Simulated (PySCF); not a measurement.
$^{29}$Si chemical shifts

- GFN2-xTB geometry
- shielding tensors at PBE0/pcSseg-1 (GIAO)
- code: PySCF 2.14
- a single conformation, non-relativistic Hamiltonian, in vacuum, one averaged value for each set of equivalent atoms

Shieldings were converted by a linear fit to measured shifts: $^{29}$Si (scatter 8.9 ppm rms, 25.8 ppm with the 6 outliers that the fit left out vs TMS, solution or neat liquid). A few per cent of atoms miss by over 2 rms, more outside the fitted compound classes.

(1) Give the $^{29}$Si shifts of `C[SiH2][SiH2]C(F)(F)F`, `COC[C@H](CF)O[SiH3]`, `[SiH3]Cc1cnsc1`.

(2) Match the shifts -25.2, -35.7, -52.5, -84.0 ppm to `O=C(O)CS[SiH3]`, `CO[Si](F)(OC)OC(C)=O`, `CN([SiH2]F)C1CC1`, `CO[SiH](OC)[C@H](C)F`.

## Answers

(1) 
```
                                       compound                        environment  δ (ppm)
[CH3:1][SiH2:2][SiH2:3][C:4]([F:5])([F:6])[F:7]  Si3: silicon bonded to C, Si, 2 H    -64.5
[CH3:1][SiH2:2][SiH2:3][C:4]([F:5])([F:6])[F:7]  Si2: silicon bonded to C, Si, 2 H    -73.5
                            COC[C@H](CF)O[SiH3]           silicon bonded to O, 3 H    -35.5
                                 [SiH3]Cc1cnsc1           silicon bonded to C, 3 H    -59.0
```

(2) -25.2: CN([SiH2]F)C1CC1 (silicon bonded to F, N, 2 H); -35.7: CO[SiH](OC)[C@H](C)F (silicon bonded to C, 2 O, H); -52.5: O=C(O)CS[SiH3] (silicon bonded to S, 3 H); -84.0: CO[Si](F)(OC)OC(C)=O (silicon bonded to F, 3 O).

Timing: 7 timed runs behind this (PBE0/pcSseg-1 NMR shielding; inputs of 12 to 19 atoms) needed 25 to 63 s of wall time each (median 45 s), on one thread of Arm Neoverse N1 or Arm Neoverse V1 (where recorded). Some hosts were shared with other jobs, which can slow a run.
